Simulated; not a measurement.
The same redistribution along the group B, Al, Ga, In.

Isolated molecules relaxed with PBE0-D4/def2-TZVP; ΔE leaves out vibrations. CCSD(T)/CBS adds triple-zeta CCSD(T) − MP2 to the extrapolated MP2 energy (def2 sets, frozen cores). This one scheme is used for every species. Functionals use def2-TZVPP. B3LYP here is the variant with VWN-RPA as its local correlation; programs differ in this. Elements past krypton have def2 core potentials. For Ga, In outer-core shells are correlated without core-valence functions, which leaves a few kJ/mol of doubt a bond. Scalar relativity is left out up to krypton. Each species was taken in one conformer, which may not be the lowest.

| reaction | CCSD/CBS(def2) (eV) | B3LYP-D4 (eV) | r2SCAN-D4 (eV) | CCSD(T)/CBS(def2) (eV) |
| --- | --- | --- | --- | --- |
| `ClB(Cl)Cl` + `C[SiH2]C(N)F` → `CB(Cl)Cl` + `NC(F)[SiH2]Cl` | -0.39 | -0.35 | -0.34 | -0.37 |
| `[Cl][Al]([Cl])[Cl]` + `C[SiH2]C(N)F` → `[CH3][Al]([Cl])[Cl]` + `NC(F)[SiH2]Cl` | 0.52 | 0.48 | 0.50 | 0.52 |
| `[Cl][Ga]([Cl])[Cl]` + `C[SiH2]C(N)F` → `[CH3][Ga]([Cl])[Cl]` + `NC(F)[SiH2]Cl` | 0.02 | 0.05 | 0.06 | 0.02 |
| `[Cl][In]([Cl])[Cl]` + `C[SiH2]C(N)F` → `[CH3][In]([Cl])[Cl]` + `NC(F)[SiH2]Cl` | 0.10 | 0.09 | 0.10 | 0.09 |

Largest T1 diagnostic: 0.012, for `[Cl][In]([Cl])[Cl]`.

Wall-clock times of runs on species here (4 to 13 atoms): PBE0-D4/def2-TZVPP single point (10 runs), 0.55 to 3.8 s each; PBE0-D4/def2-TZVP vibrational analysis (8 runs), 11 s to 1.7 min each. They ran on 2 to 4 threads of various AMD EPYC and Arm Neoverse processors (where recorded). Some hosts were shared with other jobs. The program was a development build.
